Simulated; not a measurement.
Reactions of `C[SiH2]C(N)F`.

Calculated with an electronic-structure code (gas phase, PBE0-D4/def2-TZVP geometries, no zero-point term in ΔE). CCSD(T)/CBS is the MP2 limit (def2-TZVPP, def2-QZVPP) plus CCSD(T) − MP2 in def2-TZVPP, frozen cores. This one scheme is used for every species, atoms too. DFT in def2-TZVPP. Open shells (•) are unrestricted, without spin–orbit coupling. Spin–orbit coupling would lower the free atoms: a little for C, F, Si. Elements past krypton have def2 core potentials. For Sn outer-core shells are correlated without core-valence functions, so the limit isn't a true one: a few kJ/mol of doubt a bond, and 10 to 20 or more in all where bonds break to atoms. Scalar relativity is left out up to krypton. One conformer a species, not always the lowest.

```
                                                    reaction  MP2/CBS(def2) (kcal/mol)  ωB97M-V (kcal/mol)  CCSD/CBS(def2) (kcal/mol)  HF/CBS(def2) (kcal/mol)
                           `C[SiH2]C(N)F` → `NCF` + `C[SiH]`                      54.4                49.9                       49.2                     44.3
               `C[SiH2]C(N)F` + `BCl` → `C[SiH2]BCl` + `NCF`                      -0.3                -0.1                       -1.4                     -1.5
                `C[SiH2]C(N)F` → 2 C• + F• + 8 H• + N• + Si•                    1119.2              1113.3                     1094.1                    803.3
                 `C[SiH2]C(N)F` + `BN` → `BN[SiH2]C` + `NCF`                     -17.0               -15.1                      -16.8                    -20.4
                `C[SiH2]C(N)F` + HCl → `C[SiH2]C(F)Cl` + NH₃                       3.1                 4.2                        4.0                      4.9
  `C[SiH2]C(N)F` + `[NH2][ZnH]` → `C[SiH2][NH][ZnH]` + `NCF`                     -22.7               -21.0                      -22.4                    -26.2
`C[SiH2]C(N)F` + `[NH2][SnH3]` → `C[SiH2][NH][SnH3]` + `NCF`                     -22.3               -19.8                      -21.8                    -24.4
                     `C[SiH2]C(N)F` + H₂ → `C[SiH2]CF` + NH₃                     -12.5               -12.2                      -14.4                    -17.8
                        `C[SiH2]C(N)F` → `CC(N)F` + `[SiH2]`                      60.6                55.4                       54.4                     48.6
             `C[SiH2]C(N)F` + `OCS` → `NC(F)OCS` + `C[SiH3]`                       1.5                -0.3                        0.6                     -4.1
```

(1) Give the CCSD(T)/CBS values in the same order. (Estimate.)

Largest T1 diagnostic: 0.016, for `[NH2][ZnH]`.

## Answers

(1) Computed: 50.4, -1.3, 1108.7, -16.2, 3.6, -22.0, -21.3, -13.2, 55.7, 0.6 kcal/mol.

Wall-clock times of runs on species here (2 to 13 atoms): PBE0-D4/def2-TZVPP single point (21 runs), 0.05 to 5 s each on 2 to 4 threads; B97M-V/def2-TZVPP single point (17 runs), 0.15 to 14 s each on 2 to 4 threads; CCSD(T)/def2-QZVPP single point (8 runs), 0.15 s to 3.9 min each on 2 threads, plus one NVIDIA H100 GPU for one of the runs; PBE0-D4/def2-TZVP relaxation (21 runs), 0.15 to 71 s each on 2 to 4 threads; MP2/def2-QZVPP single point (10 runs), 6 to 37 s each on 2 to 4 threads; PBE0-D4/def2-TZVP vibrational analysis (17 runs), 0.15 s to 3.8 min each on 2 to 4 threads. They ran on various AMD EPYC, Arm Neoverse and Intel Xeon processors (where recorded). Some hosts and some GPUs were shared, so the times are rough. The program was a development build.
